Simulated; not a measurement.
The numbers below are computed, except where a source is named.
Task: These are the eigenvalues of the occupied orbitals of an atom or ion with whole-number occupations (eV). Code: a radial shooting solver on a logarithmic mesh with Libxc functionals. Model: scalar-relativistic Kohn-Sham, PBE, spin-polarised, spherical densities, point nucleus.

orbital  eigenvalue
1s up     -113932.8
1s down   -113932.3
2s up     -21911.92
2s down   -21911.66
2p up     -18404.33
2p down   -18404.08
3s up     -6131.886
3s down   -6131.627
3p up     -5154.967
3p down   -5154.708
3d up     -4299.249
3d down   -4298.993
4s up     -2149.359
4s down   -2148.843
4p up     -1826.642
4p down   -1826.020
4d up     -1499.357
4d down   -1498.613
4f up     -1152.614
4f down   -1151.848
5s up     -1027.670

Which element is it, and in what charge state? The configuration may be excited. Open shells, if any, are filled with parallel spins first.

Result: Z = 91, protactinium, charge +30: Pa30+ in [Kr] 4d10 4f14 5s1. The list shows which subshells hold electrons but not how many an open one holds; the 1s level, -4187 hartree, gives Z - s = 91.5 by -(Z - s)^2/2, which with screening and relativity narrows Z to a few neighbours, and the depths of the outer levels then fix element, charge and occupations together.

The calculation behind this took 0.21 s (wall time) on one thread (processor not recorded).
